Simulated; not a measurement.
Molecular dynamics, step by step

C5H15OSi, doublet, SPW92/def2-SVP. Settings (timestep in fs, temperature in K; T counts 60 degrees of freedom):

```yaml
hamiltonian: {xc: lda}
md: {n_steps: 80, timestep: 0.5, temperature: 1000, ensemble: nvt_nose_hoover, seed: 611, initial_velocities: maxwell_boltzmann}
```

Start, the saddle point found with PBE0-D4 in triple zeta (not stationary at another level):

```xyz
22
angstrom
H 1.5587 -0.1246 0.2109
C 0.8266 -1.0603 -0.1940
Si -0.8849 -0.3996 0.1785
C -1.1331 1.1821 -0.7923
C -1.0024 -0.0581 2.0137
C -2.1687 -1.6726 -0.3295
O 2.3274 0.8326 0.4979
C 2.9057 1.2876 -0.6787
H 1.0888 -1.1847 -1.2465
H 1.1681 -1.9172 0.3892
H -0.3863 1.9271 -0.5044
H -1.0442 1.0087 -1.8685
H -2.1228 1.6078 -0.6044
H -0.2317 0.6549 2.3178
H -1.9771 0.3617 2.2768
H -0.8639 -0.9724 2.5969
H -3.1769 -1.3035 -0.1200
H -2.0350 -2.6099 0.2165
H -2.1080 -1.8936 -1.3981
H 2.1693 1.6429 -1.4119
H 3.5609 0.5443 -1.1511
H 3.5293 2.1469 -0.3987
```

| step | time (fs) | potential energy less the start (meV) | kinetic energy (meV) | T (K) |
| --- | --- | --- | --- | --- |
| 0 | 0.00 | 0.0 | 2585.2 | 1000 |
| 5 | 2.50 | 695.8 | 1895.4 | 733 |
| 10 | 5.00 | 1128.6 | 1464.0 | 566 |
| 15 | 7.50 | 1042.2 | 1547.5 | 599 |
| 20 | 10.00 | 1111.4 | 1483.7 | 574 |
| 25 | 12.50 | 1160.5 | 1435.3 | 555 |
| 30 | 15.00 | 1204.8 | 1392.1 | 538 |
| 35 | 17.50 | 1221.9 | 1383.0 | 535 |
| 40 | 20.00 | 1511.1 | 1100.9 | 426 |
| 45 | 22.50 | 1213.2 | 1399.1 | 541 |
| 50 | 25.00 | 1135.2 | 1487.6 | 575 |
| 55 | 27.50 | 1055.1 | 1577.0 | 610 |
| 60 | 30.00 | 875.4 | 1759.1 | 680 |
| 65 | 32.50 | 1336.0 | 1316.9 | 509 |
| 70 | 35.00 | 1073.9 | 1586.1 | 614 |
| 75 | 37.50 | 1462.2 | 1211.5 | 469 |
| 80 | 40.00 | 1502.1 | 1182.0 | 457 |

Step 15, positions (Å) and forces (eV/Å):

| atom | x | y | z | Fx | Fy | Fz |
| --- | --- | --- | --- | --- | --- | --- |
| H1 | 1.532 | -0.127 | 0.160 | 0.332 | 0.395 | -0.122 |
| C2 | 0.858 | -1.075 | -0.281 | -0.255 | -0.714 | 1.092 |
| Si3 | -0.897 | -0.335 | 0.175 | -0.221 | -2.563 | 1.307 |
| C4 | -1.012 | 1.176 | -0.793 | -0.718 | 2.713 | -0.697 |
| C5 | -1.098 | -0.059 | 2.156 | 1.216 | -0.937 | -2.993 |
| C6 | -2.188 | -1.769 | -0.330 | 1.896 | 0.916 | -1.019 |
| O7 | 2.349 | 0.838 | 0.501 | -0.994 | -0.278 | -1.330 |
| C8 | 2.841 | 1.261 | -0.709 | 1.363 | 0.872 | 0.119 |
| H9 | 1.110 | -1.404 | -1.358 | -0.290 | 0.594 | 1.228 |
| H10 | 1.313 | -1.788 | 0.506 | -0.650 | 0.312 | -0.989 |
| H11 | -0.388 | 2.035 | -0.347 | -0.033 | -1.086 | -0.649 |
| H12 | -0.890 | 1.089 | -1.916 | 0.353 | -0.041 | 0.741 |
| H13 | -2.023 | 1.657 | -0.699 | -0.018 | -0.401 | 0.045 |
| H14 | -0.241 | 0.596 | 2.349 | 0.637 | -0.201 | 0.716 |
| H15 | -1.971 | 0.463 | 2.479 | -1.414 | 0.593 | 0.151 |
| H16 | -1.100 | -1.109 | 2.523 | 0.400 | 0.333 | 0.445 |
| H17 | -3.238 | -1.483 | -0.151 | -0.166 | -0.170 | 0.263 |
| H18 | -1.826 | -2.718 | 0.155 | -0.515 | 0.426 | -0.095 |
| H19 | -2.032 | -1.884 | -1.459 | -0.267 | -0.058 | 0.919 |
| H20 | 2.204 | 1.661 | -1.590 | -0.268 | -0.502 | 1.097 |
| H21 | 3.580 | 0.527 | -1.187 | -0.308 | 0.513 | 0.301 |
| H22 | 3.422 | 2.208 | -0.393 | -0.081 | -0.715 | -0.531 |

Last step (80):

H1  (1.676, -0.305, 0.321)
C2  (0.644, -1.099, -0.127)
Si3  (-0.925, -0.366, 0.282)
C4  (-0.742, 1.297, -0.717)
C5  (-1.263, -0.182, 2.010)
C6  (-1.936, -1.745, -0.320)
O7  (2.330, 0.876, 0.379)
C8  (2.732, 1.292, -0.854)
H9  (0.774, -0.865, -1.248)
H10  (0.925, -2.185, 0.157)
H11  (0.051, 1.927, -0.142)
H12  (-0.089, 1.015, -1.615)
H13  (-1.583, 1.933, -1.111)
H14  (-0.302, 0.017, 2.608)
H15  (-1.895, 0.820, 1.895)
H16  (-1.896, -1.062, 2.455)
H17  (-2.940, -1.675, 0.152)
H18  (-1.427, -2.674, 0.098)
H19  (-1.980, -1.789, -1.469)
H20  (1.918, 1.501, -1.643)
H21  (3.621, 0.710, -1.241)
H22  (3.271, 2.278, -0.590)
(Å)

Hardware: 4 CPU threads of an AMD EPYC 7R13 and a share of one NVIDIA H100, shared host. Wall time 62 s; peak host memory 1.1 GiB.
